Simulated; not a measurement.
Relative stability

Two relaxed structures of CH$_{4}$B$_{2}$O, singlet (PBE0-D4/def2-TZVP; forces vanish, vibrations not checked).

A:

```
8
angstrom
C -0.0445 1.1550 -0.9399
B 0.0985 0.0874 -0.0683
B 0.3461 -1.9358 1.6051
O 0.2343 -0.9076 0.7415
H -0.8565 1.8654 -0.8444
H 0.6494 1.3251 -1.7540
H -0.4757 -2.0354 2.4656
H 1.2611 -2.6891 1.4606
```

B:

| atom | x (Å) | y (Å) | z (Å) |
| --- | --- | --- | --- |
| C1 | -0.3253 | 0.9092 | -1.1464 |
| B2 | 0.2024 | 0.1379 | -0.1229 |
| B3 | 0.7722 | -0.8817 | 1.0429 |
| O4 | 1.5611 | -0.4354 | 2.0511 |
| H5 | -0.1478 | 1.9772 | -1.2346 |
| H6 | -0.9527 | 0.4867 | -1.9268 |
| H7 | 1.8239 | -1.1286 | 2.6615 |
| H8 | 0.4719 | -2.0487 | 0.9843 |

Computed with an electronic-structure code (basis: def2-TZVPP); correlated methods freeze the cores. B3LYP uses VWN-RPA correlation.

(1) Which structure is lower at CCSD(T), and by how much? (Judge from chemistry; the value comes from the calculation.)

T1 diagnostic: at most 0.017. The restricted Hartree–Fock reference is unstable towards an unrestricted one at one or more of these structures.

Answers

(1) The calculation gives: A, by 17.69 kcal/mol (electronic energy, against the other). By their contacts, A is CH₄B₂O ([BH2][O][B][CH2]) and B is CH₄B₂O ([CH2][B][BH][OH]).

All methods give the same order:

| method | E(B) − E(A) (kcal/mol) |
| --- | --- |
| PBE-D4 | 18.00 |
| r2SCAN-D4 | 19.46 |
| PBE0-D4 | 18.66 |
| B3LYP-D4 | 20.82 |
| wB97M-V | 19.95 |
| HF | 23.39 |
| MP2 | 19.52 |
| CCSD | 18.36 |
| CCSD(T) | 17.69 |

Labels in which every atom is bracketed show which atoms are joined, not bond orders.

For scale, one of the runs: CCSD(T)/def2-TZVPP, 180 basis functions, launched by `dft run in.yaml --threads 2 --pin off --events-out ev --progress --plain --max-ram 4352MiB`. The run took 22 s on 2 CPU threads of an Intel Xeon Platinum 8488C (shared host), with 1.8 GiB of host memory at its peak.
